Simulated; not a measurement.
Reaction (ligand exchange at the Si–C bond): `CC(O)[SiH3]` + `[OH][In]([Cl])[Cl]` → `[SiH3][O][In]([Cl])[Cl]` + ethanol

Calculated with an electronic-structure code (gas phase, PBE0-D4/def2-TZVP geometries, no zero-point term in ΔE). CCSD(T)/CBS is the MP2 limit (def2-TZVPP, def2-QZVPP) plus CCSD(T) − MP2 in def2-TZVPP, frozen cores. DFT in def2-TZVPP. Elements past krypton have def2 core potentials. For In outer-core shells are correlated without core-valence functions, which leaves a few kJ/mol of doubt a bond. Each species was taken in one conformer, which may not be the lowest.

`CC(O)[SiH3]`:

Cartesian coordinates in Å:
```
C 0.975 0.684 -0.697
C -0.406 0.295 -0.199
O -0.914 1.232 0.745
Si -0.419 -1.388 0.674
H 1.352 -0.041 -1.423
H 0.948 1.661 -1.193
H 1.686 0.745 0.130
H -1.087 0.222 -1.062
H -0.898 2.106 0.344
H 0.519 -1.365 1.828
H 0.031 -2.428 -0.292
H -1.786 -1.723 1.145
```

`[OH][In]([Cl])[Cl]`:

Z-matrix (Å, degrees):
```
In
O 1 1.961
Cl 1 2.290 2 119.8
Cl 1 2.307 2 119.6 3 180.0
H 2 0.962 1 111.7 3 180.0
```

`[SiH3][O][In]([Cl])[Cl]`:

```xyz
8

Si    1.310   -0.777   -0.112
O     0.232    0.353   -0.605
In   -1.505    1.013   -0.014
Cl   -2.493    0.112    1.852
Cl   -2.494    2.682   -1.229
H     0.795   -1.537    1.061
H     2.585   -0.115    0.271
H     1.570   -1.730   -1.224
```

`CCO`:

Z-matrix (Å, degrees):
```
C
C 1 1.513
H 1 1.092 2 110.6
H 1 1.093 2 110.8 3 120.4
H 1 1.095 2 111.1 3 -120.1
O 2 1.413 1 112.9 3 56.8
H 2 1.099 1 110.2 3 -178.8
H 2 1.093 1 110.3 3 -60.9
H 6 0.961 2 108.2 1 58.8
```

| level | ΔE (kJ/mol) | difference from CCSD(T)/CBS |
| --- | --- | --- |
| BHLYP-D4 | -131.3 | -10.3 |
| B2PLYP | -123.0 | -2.0 |
| revPBE | -102.9 | 18.1 |
| BLYP | -113.7 | 7.3 |
| PBE0 | -111.1 | 9.9 |
| CCSD(T)/def2-SVP | -121.8 | -0.8 |
| HF/def2-TZVPP | -148.0 | -27.0 |
| MP2/def2-TZVPP | -123.0 | -2.0 |
| SCS-MP2/def2-TZVPP | -127.6 | -6.6 |
| HF/def2-QZVPP | -150.1 | -29.1 |
| CCSD(T)/CBS | -121.0 | 0 |

Largest T1 diagnostic among the species: 0.014.

From r2SCAN to r2SCAN0 (25 % exact exchange), in def2-TZVPP and without D4, ΔE moves by −5.1 kJ/mol. In def2-TZVPP, CCSD(T) changes the Hartree–Fock value by +26.8 kJ/mol (the triples alone add +3.8 kJ/mol) and MP2 changes it by +25.0 kJ/mol. Leaving LDA and LC-ωPBE aside and taking each functional with its dispersion term where it has one, the values, not all of them listed here, spread over 34.7 kJ/mol, from BHLYP-D4 to revPBE-D4. LDA lies +3.9 kJ/mol from PBE without D4.

CCSD(T)/CBS has its own doubt, a few kJ/mol and more with outer-core shells, so smaller differences from it don't rank the levels.

Wall-clock times of runs on species here (5 to 12 atoms): revPBE-D4/def2-TZVPP single point (4 runs), 1.8 to 2.5 s each on 2 to 4 threads; LC-wPBE/def2-TZVPP single point (2 runs), 2.5 to 3 s each on 4 threads; CCSD(T)/def2-SVP single point (4 runs), 2 to 6.5 s each on 2 to 4 threads; BHLYP-D4/def2-TZVPP single point (4 runs), 2.3 to 4.5 s each on 2 to 4 threads; PBE0-D4/def2-TZVP relaxation (4 runs), 14 to 65 s each on 2 to 4 threads; PBE0-D4/def2-TZVP vibrational analysis (4 runs), 63 s to 2.5 min each on 2 to 4 threads. They ran on Arm Neoverse V2 or Intel Xeon Platinum 8259CL (where recorded). Some hosts were shared with other jobs. The program was a development build.
